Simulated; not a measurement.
Species: CH$_{3}$ClSi, SMILES `C[Si]Cl` (charge 0, multiplicity 1), formula CH3ClSi.

**Question.** How many basis functions does frozen-core CCSD(T)/cc-pVTZ // PBE0-D3(BJ)/def2-SVP use, how many core orbitals are frozen, and how many electrons are correlated?

**Answer.** 140 basis functions and 11 frozen orbitals, which leaves 18 correlated electrons. Core time is of the order of seconds.
